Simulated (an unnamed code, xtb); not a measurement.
Relative energy of two isomers of C2H10BNO

Structure I is `CCO[BH2-][NH3+]`, a singlet and structure II is `CO[B@H-](C)[NH3+]`, a singlet. Both are isolated molecules in the gas phase, relaxed with B3LYP-D3(BJ)/def2-SVP; the shapes shown needn't be the lowest conformers.

I (Å):

```xyz
15

C     0.9993    1.6395    1.4196
C    -0.1812    1.1715    2.2558
B    -2.3132    0.0311    2.0585
N    -3.1024   -0.5950    0.7570
O    -1.1194    0.5378    1.4353
H     0.6638    2.3438    0.6413
H     1.4778    0.7835    0.9169
H     1.7543    2.1436    2.0441
H     0.1726    0.4832    3.0537
H    -0.6386    2.0387    2.7794
H    -3.0858    0.8824    2.5108
H    -2.1570   -0.9297    2.8191
H    -4.0026   -1.0048    1.0121
H    -3.2551    0.1438    0.0655
H    -2.5205   -1.3135    0.3182
```

II (Å):

```xyz
15

C     1.1594    0.8613    0.3625
C    -2.5983    1.4878    0.7089
B    -1.2665    0.6343    0.4340
N    -1.3734   -0.7041    1.5246
O    -0.0727    1.3143    0.8277
H     1.4465   -0.1341    0.7764
H     1.9516    1.5680    0.6637
H     1.1851    0.7627   -0.7409
H    -1.2102    0.0600   -0.6587
H    -2.6405    2.3457    0.0169
H    -2.6237    1.9084    1.7322
H    -3.5306    0.9136    0.5559
H    -2.1955   -1.2808    1.3355
H    -1.4398   -0.3438    2.4802
H    -0.5446   -1.2995    1.4674
```

Quicker runs give these differences E(II) − E(I): GFN2-xTB +3.5 kcal/mol; HF/STO-3G −6.9 kcal/mol (at GFN2-xTB geometries); r2SCAN-D4/def2-SVP −5.5 kcal/mol (at GFN2-xTB geometries).

Question: Estimate E(II) − E(I) at the level CCSD(T)/def2-SVP + ΔMP2/def2-TZVPP.

Answer: Calculated at CCSD(T)/def2-SVP + ΔMP2/def2-TZVPP: E(II) − E(I) = −5.9 kcal/mol, so structure II lies lower.

The same difference at several levels:

```csv
level,geometry,E(II) − E(I) (kcal/mol),departure from the last row (kcal/mol),"job, with rough time for the two"
GFN2-xTB,GFN2-xTB,+3.5,+9.3,optimisation
HF/STO-3G,GFN2-xTB,−6.9,−1.0,"single point, 0.61 s"
r2SCAN-D4/def2-SVP,GFN2-xTB,−5.5,+0.3,"single point, 4 s"
B3LYP-D3(BJ)/def2-SVP,B3LYP-D3(BJ)/def2-SVP,−5.5,+0.4,"optimisation, 78 s"
HF/def2-SVP,B3LYP-D3(BJ)/def2-SVP,−3.8,+2.1,part of the CCSD(T) run
MP2/def2-SVP,B3LYP-D3(BJ)/def2-SVP,−4.7,+1.1,part of the CCSD(T) run
CCSD(T)/def2-SVP,B3LYP-D3(BJ)/def2-SVP,−4.5,+1.3,single point
CCSD(T)/def2-SVP + ΔMP2/def2-TZVPP,B3LYP-D3(BJ)/def2-SVP,−5.9,,"single point, 59 s"
```

As drawn, II has 1 C–B, 1 C–H in place of 1 C–C, 1 B–H.

GFN2-xTB puts the two in the other order. The largest departure from CCSD(T)/def2-SVP + ΔMP2/def2-TZVPP is that of GFN2-xTB, 9.3 kcal/mol. The last row adds to CCSD(T) the change of the MP2 difference between the two basis sets, here −1.3 kcal/mol.

With thermal terms from frequencies at re-optimised GFN2-xTB minima (ideal gas, soft modes damped towards free rotors, one conformer each, 298.15 K, 1 atm): on the last row, ΔE + ΔZPE = −6.0, ΔH = −5.6, ΔG = −6.1 kcal/mol.

The correlated steps freeze 5 core orbitals. Mirror images aren't counted in ΔG. Codes used: unnamed code, xtb 6.7.1; the last row on 2 threads of Intel(R) Xeon(R) Processor @ 2.70GHz on a shared host.
